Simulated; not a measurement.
All-electron atom: the astatine ion At43+ in [Kr] 4d6 (the NIST ground configuration). Calculated with a radial shooting solver on a logarithmic mesh with Libxc functionals: scalar-relativistic Kohn-Sham, PBE, spin-unpolarised, spherical densities, point nucleus.

Radial electron density D(r) = 4 pi r^2 rho(r):

```
   r/bohr * D(r) (the largest magnitude, 160, reaches the edge; | marks zero)
0.0008699 |   *
 0.001124 |     *
 0.001452 |       *
 0.001875 |           *
 0.002422 |               *
 0.003129 |                    *
 0.004042 |                          *
 0.005221 |                                *
 0.006744 |                                     *
 0.008711 |                                        *
  0.01125 |                                        *
  0.01454 |                                      *
  0.01878 |                                    *
  0.02426 |                                      *
  0.03133 |                                             *
  0.04047 |                                                     *
  0.05228 |                                                      *
  0.06753 |                                              *
  0.08724 |                                          *
   0.1127 |                                                *
   0.1456 |                                                *
    0.188 |                               *
   0.2429 |                   *
   0.3138 |                    *
   0.4053 |              *
   0.5236 |    *
   0.6763 |*
   0.8736 *
    1.128 *
```

D(r) has 4 maxima, at r = 0.00990, 0.0471, 0.128, 0.316 bohr, and minima at 0.0195, 0.0845, 0.257 bohr, inside which lie 1.87, 10.98, 29.24 electrons.

Timing: the run behind this took 0.13 s (wall time) on one thread (processor not recorded).
